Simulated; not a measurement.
Harmonic frequencies (cm⁻¹) at PBE0-D4/def2-TZVP from the program: 89, 140, 169, 243, 480, 582, 617, 688, 749, 783, 822, 884, 908, 945, 1126, 1195, 1278, 1431, 1449, 1452, 2200, 2228, 3055, 3087, 3139, 3146, 3148.

Each molecule was computed in one conformer, which needn't be the lowest.

(1) Which molecule is it?
A. `BC(=O)C(C)F`
B. `CC([SiH3])Cl`
C. `[SiH3]CCCl`
D. `C[SiH2]CCl`

Results:

(1) D.

Wall times of runs on species here: PBE0-D4/def2-TZVP vibrational analysis (4 runs), 95 s to 2.7 min each. They ran on 4 threads of various Arm Neoverse and Intel Xeon processors. Shared hosts; development build.
